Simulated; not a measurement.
The gradient vanishes at this geometry of [BFCl]+.

```xyz
3

B      0.1216     0.0000    -0.0187
F      1.3512     0.0000    -0.2077
Cl    -1.4728     0.0000     0.2264
```
Charge +1, spin multiplicity 1.

Q: A frequency calculation with PBE-D3(BJ)/def2-TZVP, restricted follows. What does it show?

A: Minimum. Harmonic wavenumbers (cm⁻¹): 384, 384, 722, 1784. The finite-difference Hessian keeps the D3 coordination weights fixed.
